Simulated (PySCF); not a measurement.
Substituent effects on chemical shifts

Parent skeleton `[CH:1]1=[CH:2][CH:3]2[CH2:4][CH:5]([CH2:6]2)[SiH2:7]1`; one hydrogen on atom 2 is replaced by X. Hydrogens on one atom are averaged.

- shielding tensors at PBE0/pcSseg-1 (GIAO)
- GFN2-xTB structure
- code: PySCF 2.14.0 with density-fitted response routines
- gas phase, non-relativistic Hamiltonian, a single conformation, equivalent nuclei averaged

Scale: TMS for ¹³C, ²⁹Si, ¹H (reference shieldings calculated alike).

Parent (X = H): C1 122.3, C2 172.0, C3 37.0, C4/C6 37.0, C5 17.3, Si7 -43.5, H(C1) 5.87, H(C3) 2.53, H(C4)/H(C6) 2.21 ppm. Effects are Δδ = δ(X) − δ(H), positive for deshielding.

Known members:
```tsv
X	C1	C2	C3	C4/C6	C5	Si7	H(C1)	H(C3)	H(C4)/H(C6)
NHCHO	-31.0	+1.6	-2.3	-1.3	-0.7	-2.4	-1.55	+2.56	+0.03
cPr	-21.6	+17.3	+8.5	+0.2	-0.3	-1.1	-1.19	+0.08	+0.02
```

Four more derivatives gave (Δδ, ppm):
```json
{"compound": "1", "C1": "+2.7", "C2": "+1.6", "C3": "+3.9", "C4/C6": "+0.1", "C5": "+0.1", "Si7": "-1.3", "H(C1)": "+1.52", "H(C3)": "+0.06", "H(C4)/H(C6)": "+0.01"}
{"compound": "2", "C1": "-1.8", "C2": "+2.0", "C3": "-1.4", "C4/C6": "-0.5", "C5": "-0.2", "Si7": "-1.0", "H(C1)": "+0.53", "H(C3)": "+0.02", "H(C4)/H(C6)": "+0.01"}
{"compound": "3", "C1": "-49.4", "C2": "+17.7", "C3": "+5.5", "C4/C6": "-1.3", "C5": "-0.1", "Si7": "-3.0", "H(C1)": "-2.10", "H(C3)": "-0.04", "H(C4)/H(C6)": "+0.00"}
{"compound": "4", "C1": "-10.4", "C2": "+15.5", "C3": "+2.8", "C4/C6": "-0.2", "C5": "-0.9", "Si7": "-2.3", "H(C1)": "-0.40", "H(C3)": "-0.11", "H(C4)/H(C6)": "-0.03"}
```

**Question.** Their substituents are C2H5, CH=NMe, CHF2, OC2H5. Which is which?

**Answer.** 1: X = CH=NMe (C/N=C/C1=C[SiH2][C@H]2C[C@@H]1C2); 2: X = CHF2 (FC(F)C1=C[SiH2][C@H]2C[C@@H]1C2); 3: X = OC2H5 (CCOC1=C[SiH2][C@H]2C[C@@H]1C2); 4: X = C2H5 (CCC1=C[SiH2][C@H]2C[C@@H]1C2).

Cost: 7 timed runs behind this (PBE0/pcSseg-1 NMR shielding; inputs of 17 to 24 atoms) took 73 s to 3.6 min of wall time each (median 2.7 min), on one thread of Intel Xeon at 2.5 GHz. The hosts were shared, so the times are rough.
